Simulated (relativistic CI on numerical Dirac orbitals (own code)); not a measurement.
Forbidden transitions in Db28+

Method of calculation: Dirac-Coulomb-Breit CI, separate exchange-only KLI orbitals for each configuration, a model potential for QED, unscaled Slater integrals (own radial code, finite nucleus).

Configurations in the expansion (outside the closed core [Kr] 4d10 4f14): 5s²5p⁶5d⁹, 5s²5p⁶5d⁸5f, 5s²5p⁵5d¹⁰, 5s²5p⁶5d⁸6s, 5s²5p⁶5d⁸5g, 5s²5p⁵5d⁹5f, 5s5p⁶5d¹⁰, 5s²5p⁶5d⁸6p, 5s²5p⁶5d⁷5f6s, 5s²5p⁵5d⁹5g, 5s²5p⁶5d⁷6s6p, 5s5p⁶5d⁹5f, 5s²5p⁶5d⁸6d, 5s²5p⁵5d⁹6s, 5s²5p⁶5d⁷6s², 5s²5p⁶5d⁶5f6s², 5s²5p⁶5d⁶5g6s², 5s²5p⁵5d⁷5f6s². Double excitations out of closed p, d and f shells are left out; levels of such configurations are missing from the list, as are those of other unlisted configurations, and high levels can miss mixing partners.

| λ vac (Å) | Lower | Upper | Type | A (s⁻¹) | E lower (eV) | E upper (eV) |
| --- | --- | --- | --- | --- | --- | --- |
| 62.705 | 5s²5p⁶5d⁹ ²D5/2 [1] | 5s²5p⁶5d⁸5f ⁴G°9/2 [46] | M2 | 1.36e+04 | 0.000 | 197.726 |
| 64.042 | 5s²5p⁶5d⁹ ²D5/2 [1] | 5s²5p⁶5d⁸6s ²S1/2 [37] | E2 | 2.83e+07 | 0.000 | 193.598 |
| 65.847 | 5s²5p⁶5d⁹ ²D5/2 [1] | 5s²5p⁶5d⁸6s ²D3/2 [33] | E2 | 3.94e+07 | 0.000 | 188.290 |
| 66.193 | 5s²5p⁶5d⁹ ²D5/2 [1] | 5s²5p⁶5d⁸6s ²D5/2 [32] | E2 | 1.56e+07 | 0.000 | 187.308 |
| 66.559 | 5s²5p⁶5d⁹ ²D5/2 [1] | 5s²5p⁶5d⁸6s ²F7/2 [30] | E2 | 4.81e+07 | 0.000 | 186.278 |
| 67.297 | 5s²5p⁶5d⁹ ²D5/2 [1] | 5s²5p⁶5d⁸6s ⁴F9/2 [27] | E2 | 3.23e+06 | 0.000 | 184.235 |
| 70.730 | 5s²5p⁶5d⁹ ²D5/2 [1] | 5s²5p⁶5d⁸5f ²G°9/2 [16] | M2 | 2.76e+04 | 0.000 | 175.293 |
| 70.896 | 5s²5p⁶5d⁹ ²D5/2 [1] | 5s²5p⁶5d⁸5f ²H°9/2 [15] | M2 | 3.26e+04 | 0.000 | 174.883 |
| 439.06 | 5s²5p⁶5d⁸5f ⁴F°7/2 [5] | 5s²5p⁶5d⁸5f ²G°9/2 [43] | M1 | 8.98e+03 | 168.387 | 196.626 |
| 478.60 | 5s²5p⁶5d⁸5f ⁴G°9/2 [8] | 5s²5p⁶5d⁸5f ²G°9/2 [43] | M1 | 2.58e+04 | 170.720 | 196.626 |
| 482.16 | 5s²5p⁶5d⁸5f ⁴F°7/2 [5] | 5s²5p⁶5d⁸5f ⁴H°9/2 [40] | M1 | 1.09e+04 | 168.387 | 194.101 |
| 490.36 | 5s²5p⁶5d⁸5f ²I°13/2 [7] | 5s²5p⁶5d⁸5f ²K°13/2 [42] | M1 | 3.52e+04 | 170.382 | 195.667 |
| 504.82 | 5s²5p⁶5d⁸5f ⁴I°15/2 [13] | 5s²5p⁶5d⁸5f ⁴I°13/2 [48] | M1 | 1.32e+05 | 174.213 | 198.773 |
| 508.95 | 5s²5p⁶5d⁹ ²D5/2 [1] | 5s²5p⁶5d⁹ ²D3/2 [2] | M1 | 1.22e+05 | 0.000 | 24.361 |
| 530.09 | 5s²5p⁶5d⁸5f ²I°13/2 [7] | 5s²5p⁶5d⁸5f ⁴I°11/2 [38] | M1 | 1.30e+05 | 170.382 | 193.771 |
| 530.27 | 5s²5p⁶5d⁸5f ⁴G°9/2 [8] | 5s²5p⁶5d⁸5f ⁴H°9/2 [40] | M1 | 1.71e+04 | 170.720 | 194.101 |
| 542.76 | 5s²5p⁶5d⁸5f ²H°9/2 [15] | 5s²5p⁶5d⁸5f ⁴G°9/2 [46] | M1 | 2.78e+04 | 174.883 | 197.726 |
| 555.55 | 5s²5p⁶5d⁸5f ⁴H°11/2 [10] | 5s²5p⁶5d⁸5f ⁴H°9/2 [40] | M1 | 1.04e+05 | 171.784 | 194.101 |
| 581.20 | 5s²5p⁶5d⁸5f ²G°9/2 [16] | 5s²5p⁶5d⁸5f ²G°9/2 [43] | M1 | 2.03e+04 | 175.293 | 196.626 |
| 622.31 | 5s²5p⁶5d⁸5f ²H°11/2 [20] | 5s²5p⁶5d⁸5f ⁴G°9/2 [46] | M1 | 2.07e+04 | 177.803 | 197.726 |

Terms are leading LS components. Brackets give the number of a level in order of energy, since labels repeat. The list gives strong lines, with weight on those to low levels, among the lowest 200 of 3147 levels, so that lines to higher ones, which can be the strongest, are missing. Levels whose partners in the same complex of configurations lie outside the list can be far off, and so can their lines. Rates are taken at the computed energies, electric ones in the length gauge.

At this charge energies of transitions that change n are usually good to better than 1 %, and those within a shell (Δn = 0) to a few per cent.

LS names give the leading component of a level, which can be under half, so a name can repeat, a term be missing and a line seem to break the LS rules.

The calculation behind this needed 2.5 s (wall time) on one thread of Arm Neoverse V2. The host was shared, so the time is rough.
